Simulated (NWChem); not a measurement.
```tsv
	SMILES	formula	geometry optimised at
A	[Pb]([I])[F]	PbIF, singlet	PBE0/def2-SVP
B	[ZrH3][F]	ZrH3F	PBE0/def2-SVP
C	[Cl][SnH2][Cl]	SnH2Cl2	PBE0/def2-SVP
D	Cl[Si](Cl)(Cl)[GeH3]	GeSiH3Cl3	PBE0/def2-SVP
```

Task: Rank by static isotropic polarisability, lowest first, as NWChem gives it at PBE0/def2-SVPD; def2 core potentials past Kr.

Result: B (48.9 bohr³), C (67.8 bohr³), A (81.3 bohr³), D (99.9 bohr³)
